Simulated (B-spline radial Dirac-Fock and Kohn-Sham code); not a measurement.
EELS cross sections of the Db M2 edge

System: the free dubnium atom, [Rn] 5f14 6d3 7s2 (predicted ground configuration). The computed values come from an atomic code on a B-spline grid: the first Born approximation with generalised oscillator strengths from a Dirac-Hartree-Slater potential (longitudinal and transverse terms; continuum final states only, so no white lines or fine structure). The edge is taken at 7997.2 eV (orbital energy of the model).

Partial cross sections σ(β, Δ) in barn, integrated over a window Δ above the edge and up to the collection semi-angle β, for parallel illumination:

```
E₀ (kV)  β (mrad)  Δ = 25 eV  Δ = 50 eV  Δ = 100 eV  Δ = 200 eV  Δ = 300 eV
     60         5    0.00153    0.00329     0.00682      0.0137      0.0202
     60        20     0.0237     0.0511       0.106       0.213       0.314
     80         5    0.00216    0.00459     0.00943      0.0188      0.0277
     80        10    0.00856     0.0182      0.0373      0.0745       0.110
    100         5    0.00282    0.00593      0.0121      0.0241      0.0355
    100        50      0.188      0.404       0.839        1.69        2.50
    100       100          ?          ?           ?           ?           ?
    120         5    0.00349    0.00731      0.0149      0.0295      0.0435
    120        50      0.209      0.449       0.932        1.87        2.78
    200        10     0.0250     0.0518       0.105       0.207       0.305
    200        20     0.0847      0.177       0.359       0.714        1.05
    200        50      0.261      0.563        1.17        2.36        3.51
    200       100      0.433      0.981        2.11        4.36        6.53
    300        50      0.297      0.644        1.35        2.73        4.07
```

Task: Give the row for 100 kV and 100 mrad.

Result: 0.410 b for 25 eV, 0.917 b for 50 eV, 1.96 b for 100 eV, 4.00 b for 200 eV, 5.97 b for 300 eV.
